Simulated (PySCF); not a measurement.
Isomers of C5H11N3Si, one GFN2-xTB conformer each. Single-point energies are computed at PBE0/pcSseg-1 (PySCF, gas phase, no added dispersion term), electronic only.

Question: Rank them by PBE0/pcSseg-1 energy, lowest first (kJ/mol).
A. `[CH3:1][c:2]1[cH:3][n:4][n:5][n:6]1[SiH:7]([CH3:8])[CH3:9]` with N5–N6–Si7–C8 -74°
B. 1-(trimethylsilyl)-1H-1,2,3-triazole, `n1nn([Si](C)(C)C)cc1`
C. `[CH3:1][N:2]1[CH2:3][CH2:4][Si@:5]1([NH2:6])[CH2:7][C:8]#[N:9]` with C4–Si5–N6–H 44° and -167°, C4–Si5–C7–C8 -177°
D. `[CH3:1][CH2:2][n:3]1[n:4][n:5][c:6]([SiH3:7])[c:8]1[CH3:9]` with C1–C2–N3–N4 94°
E. `C[Si](C)(C)C1=NN=CN1`
F. `[CH3:1][c:2]1[n:3][n:4][cH:5][n:6]1[SiH:7]([CH3:8])[CH3:9]` with C5–N6–Si7–C8 60°
G. `[CH3:1]/[N:2]=[CH:3]\[CH2:4][NH:5][CH2:6][SiH2:7][C:8]#[N:9]` with N2–C3–C4–N5 169°, C3–C4–N5–C6 -69°, C4–N5–C6–Si7 -170°, N5–C6–Si7–C8 62°
H. 1-trimethylsilyl-1,2,4-triazole, `C[Si](C)(C)n1cncn1`

Answer: H (0.0), F (55.2), C (59.5), E (76.5), B (77.7), A (103.0), D (224.0), G (297.5).

As drawn, the lowest has an aromatic ring and an N–N linkage, which the highest lacks; the highest has a C≡N group, a C=N bond and an N–H bond, which the lowest lacks. Neighbours about 10 kJ/mol apart or less (Cc1nncn1[SiH](C)C and CN1CC[Si@]1(N)CC#N; C[Si](C)(C)c1nnc[nH]1 and C[Si](C)(C)n1ccnn1) can change places with a better method, another conformer or zero-point energy. GFN2-xTB itself gives, in the same order: 35.3, 0.0, 116.9, 137.0, 107.5, 62.1, 74.3, 309.0. GFN2-xTB puts Cc1nncn1[SiH](C)C lowest instead; measured from each level's own lowest isomer, the values differ by up to 149.7 kJ/mol (CCn1nnc([SiH3])c1C: 74.3 against 224.0).

Question: Which frontier levels, dipoles and rotational constants go with these structures?

Answer: 
```tsv
SMILES	HOMO (eV, PBE0/pcSseg-1)	LUMO (eV)	dipole (D)	A, B, C (MHz)
C[Si](C)(C)n1cncn1	-7.65	0.17	3.64	2318, 989.4, 904.9
Cc1nncn1[SiH](C)C	-7.09	0.17	6.31	2177, 993.5, 883.0
CN1CC[Si@]1(N)CC#N	-6.34	0.71	3.41	2138, 1000, 855.1
C[Si](C)(C)c1nnc[nH]1	-7.13	0.12	5.42	2332, 915.3, 840.7
C[Si](C)(C)n1ccnn1	-7.39	0.03	4.70	2318, 990.3, 901.1
Cc1cnnn1[SiH](C)C	-7.14	-0.08	4.47	2124, 1049, 895.9
CCn1nnc([SiH3])c1C	-7.18	0.02	5.05	2867, 873.8, 724.3
C/N=C\CNC[SiH2]C#N	-6.56	-0.44	3.02	3550, 466.7, 431.4
```

Timing: 8 timed runs behind this (PBE0/pcSseg-1 NMR shielding; inputs of 20 atoms) needed 53 s to 2.5 min of wall time each (median 2 min), on one thread of various Arm Neoverse processors (where recorded). Some hosts were shared, so the times are rough.
